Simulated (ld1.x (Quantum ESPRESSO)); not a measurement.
PW91 PAW dataset for Np (Z = 93), scalar-relativistic all-electron reference.

Input for ld1.x (Quantum ESPRESSO) 7.5:

```
&input
   title='Np', zed=93., rel=1, dft='PW91', iswitch=3,
   config='[Rn] 5f4 6d1 7s2 7p0',
   nld=4, rlderiv=4.85, eminld=-6.0, emaxld=5.0, deld=0.02
 /
 &inputp
   pseudotype=3, lpaw=.true., tm=.true., lloc=-2, rcloc=3.55,
   nlcc=.true., new_core_ps=.true., rcore=1.45,
   which_augfun='BESSEL', rmatch_augfun=0.95,
   file_pseudopw='Np.UPF', file_wfcaegen='ae.wfc', file_wfcncgen='nc.wfc', file_beta='beta', file_chi='chi', file_wfcusgen='us.wfc'
 /
8
6S  1  0   2.00   0.00  1.80  2.05  0.0
7S  2  0   2.00   0.00  1.80  2.05  0.0
6P  2  1   6.00   0.00  2.30  2.95  0.0
7P  3  1   0.00   0.00  2.30  2.95  0.0
6D  3  2   1.00   0.00  3.85  4.45  0.0
6D  3  2   0.00   0.55  3.85  4.45  0.0
5F  4  3   4.00   0.00  1.20  1.50  0.0
5F  4  3   0.00   0.75  1.20  1.50  0.0
 &test
   configts(1)='5f4 6s2 6p6 6d1 7s2 7p0'
 /
```

Command:

```bash
ld1.x < Np.in > Np.out
```

The program printed (shortened: banner, matrices, multipoles, cross overlaps and the repeated all-electron block are left out):

```
Program LD1 v.7.5
     --------------------------- All-electron run ----------------------------

     Np
     scalar relativistic calculation

     atomic number is 93.00
     dft =PW91   lsd =0 sic =0 latt =0  beta=0.20 tr2=1.0E-14
     Exchange-correlation= PW91
                           (   1   4   2   2   0   0   0)
     mesh =1293 r(mesh) = 101.23054 a.u. xmin = -7.00 dx = 0.01250
     1 Ry =  13.60569312 eV, c = 137.03599908

     n l     nl                  e(Ry)          e(Ha)          e(eV)
     1 0     1S 1( 2.00)     -8763.8762     -4381.9381   -119238.6102
     2 0     2S 1( 2.00)     -1645.4748      -822.7374    -22387.8248
     2 1     2P 1( 6.00)     -1360.7495      -680.3748    -18513.9402
     3 0     3S 1( 2.00)      -417.0017      -208.5008     -5673.5965
     3 1     3P 1( 6.00)      -338.2296      -169.1148     -4601.8476
     4 0     4S 1( 2.00)      -107.0281       -53.5141     -1456.1917
     4 1     4P 1( 6.00)       -81.3252       -40.6626     -1106.4861
     3 2     3D 1(10.00)      -271.3072      -135.6536     -3691.3222
     5 0     5S 1( 2.00)       -23.9680       -11.9840      -326.1008
     5 1     5P 1( 6.00)       -15.9798        -7.9899      -217.4159
     4 2     4D 1(10.00)       -55.9391       -27.9695      -761.0897
     6 0     6S 1( 2.00)        -3.6758        -1.8379       -50.0120
     5 2     5D 1(10.00)        -7.6948        -3.8474      -104.6927
     4 3     4F 1(14.00)       -29.1737       -14.5868      -396.9281
     6 1     6P 1( 6.00)        -1.7662        -0.8831       -24.0302
     5 3     5F 1( 4.00)        -0.3166        -0.1583        -4.3070
     6 2     6D 1( 1.00)        -0.1695        -0.0847        -2.3059
     7 0     7S 1( 2.00)        -0.3196        -0.1598        -4.3484
     7 1     7P 1( 0.00)        -0.0864        -0.0432        -1.1756

     final scf error:  5.3E-15 reached in  43 iterations

     Etot =  -57539.250896 Ry,  -28769.625448 Ha, -782861.390222 eV

     Ekin =   68087.777585 Ry,   34043.888792 Ha,  926381.407247 eV
     Encl = -146027.002946 Ry,  -73013.501473 Ha,-1986798.589760 eV
     Eh   =   21366.868622 Ry,   10683.434311 Ha,  290711.057465 eV
     Exc  =    -966.894156 Ry,    -483.447078 Ha,  -13155.265173 eV

     normalization and overlap integrals

     s(1S/1S) =  1.000000  <r> =   0.0134  <r2> =    0.0003  r(max) =   0.0080
     s(2S/2S) =  1.000000  <r> =   0.0563  <r2> =    0.0038  r(max) =   0.0476
     s(2P/2P) =  1.000000  <r> =   0.0527  <r2> =    0.0034  r(max) =   0.0405
     s(3S/3S) =  1.000000  <r> =   0.1454  <r2> =    0.0242  r(max) =   0.1343
     s(3P/3P) =  1.000000  <r> =   0.1500  <r2> =    0.0261  r(max) =   0.1377
     s(4S/4S) =  1.000000  <r> =   0.3145  <r2> =    0.1116  r(max) =   0.2989
     s(4P/4P) =  1.000000  <r> =   0.3394  <r2> =    0.1308  r(max) =   0.3222
     s(3D/3D) =  1.000000  <r> =   0.1365  <r2> =    0.0218  r(max) =   0.1127
     s(5S/5S) =  1.000000  <r> =   0.6524  <r2> =    0.4756  r(max) =   0.6172
     s(5P/5P) =  1.000000  <r> =   0.7354  <r2> =    0.6066  r(max) =   0.6907
     s(4D/4D) =  1.000000  <r> =   0.3520  <r2> =    0.1425  r(max) =   0.3222
     s(6S/6S) =  1.000000  <r> =   1.4355  <r2> =    2.3017  r(max) =   1.3230
     s(5D/5D) =  1.000000  <r> =   0.8614  <r2> =    0.8425  r(max) =   0.7826
     s(4F/4F) =  1.000000  <r> =   0.3473  <r2> =    0.1411  r(max) =   0.2808
     s(6P/6P) =  1.000000  <r> =   1.7811  <r2> =    3.5741  r(max) =   1.5760
     s(5F/5F) =  1.000000  <r> =   1.4113  <r2> =    2.5072  r(max) =   1.0176
     s(6D/6D) =  1.000000  <r> =   3.2486  <r2> =   12.7793  r(max) =   2.3511
     s(7S/7S) =  1.000000  <r> =   3.9903  <r2> =   18.0432  r(max) =   3.4209
     s(7P/7P) =  1.000000  <r> =   6.1233  <r2> =   43.0769  r(max) =   4.9155

     ------------------------ End of All-electron run ------------------------

     --------------------- Generating PAW atomic setup --------------------

      Generating local potential from pseudized AE potential:
      Matching radius rcloc =   3.5500
      Enforcing V''(0)=0 (lloc=-2)

      Local pseudo, rcloc= 3.552 Estimated cut-off energy=     2.56 Ry

      Computing core charge for nlcc:

       r > 1.46 : true rho core
      Core charge pseudized with two Bessel functions
      Integrated core pseudo-charge :  13.41
      Wfc-us  6S rcutus= 2.049  Estimated cut-off energy=    12.88 Ry
      Wfc-us  7S rcutus= 2.049  Estimated cut-off energy=    24.76 Ry
      Wfc-us  6P rcutus= 2.981  Estimated cut-off energy=     9.79 Ry
      Wfc-us  7P rcutus= 2.981  Estimated cut-off energy=    18.18 Ry
      Wfc-us  6D rcutus= 4.448  Estimated cut-off energy=     5.93 Ry
      Wfc-us  6D rcutus= 4.448  Estimated cut-off energy=    11.08 Ry
      Wfc-us  5F rcutus= 1.518  Estimated cut-off energy=    68.10 Ry
      Wfc-us  5F rcutus= 1.518  Estimated cut-off energy=    73.83 Ry

     Required augmentation: BESSEL   radius:    0.950000
     Suggested rho cutoff for augmentation: 169.19 Ry

     Estimated PAW energy =-1066.972226 Ryd

     ------------------- End of pseudopotential generation -------------------

     Computing logarithmic derivative in   4.82432
     Computing logarithmic derivative in   4.82432
     Computing the partial wave expansion
     R is outside the sphere for l=    0 j= 0.00
     R is outside the sphere for l=    0 j= 0.00
     R is outside the sphere for l=    1 j= 0.00
     R is outside the sphere for l=    1 j= 0.00
     R is outside the sphere for l=    2 j= 0.00
     R is outside the sphere for l=    2 j= 0.00
     R is outside the sphere for l=    3 j= 0.00
     R is outside the sphere for l=    3 j= 0.00

     ---------------------- Testing the pseudopotential ----------------------

     Np
     scalar relativistic calculation

     atomic number is 93.00   valence charge is 15.00
     dft = SLA  PW   GGX  GGC   lsd =0 sic =0 latt =0  beta=0.20 tr2=1.0E-14
     mesh =1293 r(mesh) = 101.23054 xmin = -7.00 dx = 0.01250

     n l     nl             e AE (Ry)        e PS (Ry)    De AE-PS (Ry)
     4 3     5F   1( 4.00)       -0.31656       -0.31656       -0.00000
     1 0     6S   1( 2.00)       -3.67581       -3.67579       -0.00002
     2 1     6P   1( 6.00)       -1.76619       -1.76618       -0.00000
     3 2     6D   1( 1.00)       -0.16948       -0.16949        0.00001
     2 0     7S   1( 2.00)       -0.31960       -0.31960       -0.00000
     3 1     7P   1( 0.00)       -0.08640       -0.08640       -0.00001

     eps = 8.5E-15  iter =175

     Etot =  -57539.250896 Ry,  -28769.625448 Ha, -782861.390222 eV
     Etotps = -1066.972226 Ry,    -533.486113 Ha,  -14516.896682 eV

     Ekin =     250.671763 Ry,     125.335881 Ha,    3410.563076 eV
     Encl =    -456.133881 Ry,    -228.066940 Ha,   -6206.017602 eV
     Ehrt =     105.384034 Ry,      52.692017 Ha,    1433.822832 eV
     Ecxc =    -966.894143 Ry,    -483.447071 Ha,  -13155.264988 eV
     (Ecc =     -27.083390 Ry,     -13.541695 Ha,    -368.488295 eV)

     ---------------------- End of pseudopotential test ----------------------
```

Generation and configuration tests took about 5.2 s on one core of a shared server CPU.
